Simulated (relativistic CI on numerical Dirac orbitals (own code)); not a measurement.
Radial Dirac CI calculation of Lv⁹⁰⁺: levels, rates and radial parameters.

Command:

```sh
python run_levels.py task.json out
```

Input:

```
atom Lv  Z=116  charge=90  electrons=26
nucleus A=293  rms_radius_fm=6.1226
hamiltonian dirac-coulomb  breit=on  qed=on  c_scale=1
orbitals kli  potential=per-configuration
slater_scale 1
correlation none
mixing on
configurations
  [Ar] 3d8
  [Ne] 3s2 3p5 3d9
  [Ne] 3s2 3p4 3d10
  [Ne] 3s 3p6 3d9
  [Ne] 3p6 3d10
  [Ar] 3d7 4s
  [Ne] 3s 3p5 3d10
  [Ar] 3d7 4p
  [Ar] 3d7 4d
  [Ne] 3s2 3p4 3d9 4s
  [Ne] 3s2 3p5 3d8 4s
  [Ar] 3d6 4s2
  [Ar] 3d7 4f
  [Ne] 3s2 3p4 3d9 4p
  [Ar] 3d6 4s 4p
  [Ne] 3s2 3p5 3d8 4p
  [Ne] 3s2 3p4 3d9 4d
  [Ar] 3d6 4s 4d
  [Ar] 3d7 5s
  [Ar] 3d6 4p2
  [Ne] 3s2 3p5 3d7 4s2
  [Ne] 3s2 3p5 3d8 4d
  [Ne] 3s 3p5 3d9 4s
  [Ar] 3d7 5p
  [Ne] 3s2 3p5 3d8 4f
  [Ar] 3d6 4p 4d
  [Ne] 3s2 3p5 3d7 4s 4p
  [Ar] 3d7 5d
  [Ne] 3s 3p6 3d8 4s
  [Ne] 3s 3p5 3d9 4p
  [Ar] 3d7 5f
  [Ar] 3d7 5g
  [Ar] 3d6 4d2
  [Ne] 3s2 3p5 3d7 4s 4d
  [Ne] 3s2 3p5 3d7 4p2
  [Ne] 3s2 3p4 3d8 4s2
  [Ne] 3s 3p5 3d9 4d
  [Ar] 3d7 6s
  [Ne] 3s 3p6 3d7 4s2
  [Ne] 3s 3p6 3d8 4p
end
```

Hardware: one thread of Neoverse-V1, on a shared host. Rates were computed among at most 60 levels.

How large is the problem, and how long does it take?

12514 determinants at the lowest M give 12514 levels; 277 SCF iterations in all; about 21 s of CPU and 0.72 GiB at the peak.
